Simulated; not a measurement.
Consider the ligand exchange at the Si–C bond: `ClC[SiH2]Cl` + `N[Si](F)(F)Cl` → `F[Si](F)(Cl)N[SiH2]Cl` + `CCl`.

Program: an electronic-structure code. Geometries: PBE0-D4/def2-TZVP. ΔE: electronic, gas phase. CCSD(T)/CBS adds triple-zeta CCSD(T) − MP2 to the extrapolated MP2 energy (def2 sets, frozen cores). This one scheme is used for every species. Functionals use def2-TZVPP. HSE06 is defined as in plane-wave codes. One conformer a species, not always the lowest.

```csv
level,ΔE (kJ/mol),difference from CCSD(T)/CBS
B97M-V,-70.1,-0.8
PBE0-D4,-65.8,3.5
HSE06-D4,-65.7,3.6
PBE,-59.4,9.9
r2SCAN,-66.5,2.8
r2SCANh,-67.1,2.2
CAM-B3LYP,-69.2,0.1
CCSD(T)/def2-SVP,-73.2,-3.9
SCS-MP2/def2-TZVPP,-72.6,-3.3
HF/def2-QZVPP,-78.3,-9.0
CCSD(T)/CBS,-69.3,0
```

Largest T1 diagnostic among the species: 0.011.

Leaving LDA and LC-ωPBE aside and taking each functional with its dispersion term where it has one, the values, not all of them listed here, spread over 13.7 kJ/mol, from BHLYP-D4 to PBE-D4. At CCSD(T), def2-SVP lies −3.9 kJ/mol from the extrapolated value and def2-TZVPP −1.3 kJ/mol. From PBE to PBE0 (25 % exact exchange), in def2-TZVPP and without D4, ΔE moves by −3.4 kJ/mol.

CCSD(T)/CBS has its own doubt, a few kJ/mol and more with outer-core shells, so smaller differences from it don't rank the levels.

Wall times of runs on species here (5 to 10 atoms): HSE06-D4/def2-TZVPP single point, 1.6 s on 2 threads; PBE0-D4/def2-TZVP vibrational analysis (3 runs), 16 s to 4 min each on 2 to 3 threads, plus one NVIDIA H100 GPU for one of the runs. The processor was Intel Xeon Platinum 8259CL (where recorded). Some hosts and some GPUs were shared, and the program was a development build.
